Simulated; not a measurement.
All-electron atom: K II in [Ne] 3s1 3p6 4s1 (not the ground configuration).

Calculated with a radial shooting solver on a logarithmic mesh with Libxc functionals: scalar-relativistic Kohn-Sham, BLYP, spin-polarised, spherical densities, finite nucleus; open shells are filled with parallel spins first; Fermi nuclear charge, rms radius 3.4349 fm.

Energy parts (eV):
total: -16348.507
kinetic: 16448.191
electron-nucleus: -38658.439
Hartree: 6762.171
exchange-correlation: -900.430

Orbitals (lengths in bohr, moments of r in powers of bohr; r(max) is where P^2 peaks; r(90%) holds 90 % of the orbital's charge):
orbital  occ.  eigenvalue (eV)     <r^2>      <r^4>   r(max)  r(90%)
1s up       1        -3540.792  0.008835  0.0002012  0.05301   0.145
1s down     1        -3540.402  0.008836  0.0002013  0.05302   0.145
2s up       1        -369.6841    0.1782    0.05667   0.3180   0.605
2s down     1        -369.3017    0.1781    0.05652   0.3182   0.604
2p up       3        -296.6433    0.1523    0.04869   0.2623   0.579
2p down     3        -296.2495    0.1521    0.04851   0.2624   0.579
3s up       1         -49.4031     1.745      4.944    1.060    1.84
3s down     0         -47.8549     1.769      5.103    1.064    1.86
3p up       3         -32.2865     2.158      8.175    1.123    2.09
3p down     3         -30.8914     2.205      8.564    1.130    2.11
4s up       1          -8.9583     15.24      352.9    3.241    5.37

The highest occupied level is 4s up at -8.958 eV. The configuration is held as typed, so some empty levels lie below it. The spin density at the nucleus is 28.40 e/bohr^3 (1s 0.28, 2s 0.10, 3s 25.22, 4s 2.80). The density falls to 0.001 e/bohr^3 at r = 4.36 bohr. The electron density at the nucleus is 5196 e/bohr^3 (large components only).

Time and hardware: the run behind this needed 0.21 s of wall time on one thread (processor not recorded).
